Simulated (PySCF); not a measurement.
**Ionisation energy of Ds⁶⁹⁺ by level of theory**

Ds⁶⁹⁺ [Kr] 4d5 [4d3/2^4 4d5/2^1, M_J = 5/2] → Ds⁷⁰⁺ [Kr] 4d4 [4d3/2^4, M_J = 0], as a difference of total energies. Calculation: PySCF 2.14, in an uncontracted even-tempered set (15 s from 14 bohr⁻², ratio 2.8; 14 p from 18 bohr⁻², ratio 2.8; 9 d from 18 bohr⁻², ratio 2.8; 3 f from 69 bohr⁻², ratio 3); the two-component X2C-1e Hamiltonian. Correlated levels: [Ar] 3d10 frozen; the 86 highest virtual spinors dropped. "Screened" scales the spin-orbit matrix elements by Boettger's factors to mimic the two-electron term; Breit and QED terms are absent.

| method | ionisation energy (eV) |
| --- | --- |
| GHF (spin-free) | 5132.3 |
| GMP2 (spin-free) | 5132.1 |
| GHF (screened spin-orbit) | 5051.6 |
| GMP2 (screened spin-orbit) | 5051.3 |

Breit and QED terms and the two-electron picture change are absent.

The spin-free rows relax to the high-spin LS determinant and lack the spin-orbit shift.

The labels give the starting determinants; with spin-orbit coupling the two ends relaxed to ⟨J²⟩ = 8.75, ⟨L²⟩ = 7.81, ⟨S²⟩ = 2.99 and ⟨J²⟩ = 0.00, ⟨L²⟩ = 2.94, ⟨S²⟩ = 2.94.

For comparison: 5060 ± 50 eV (theoretical estimate listed by NIST; NIST Atomic Spectra Database, ionization energies).
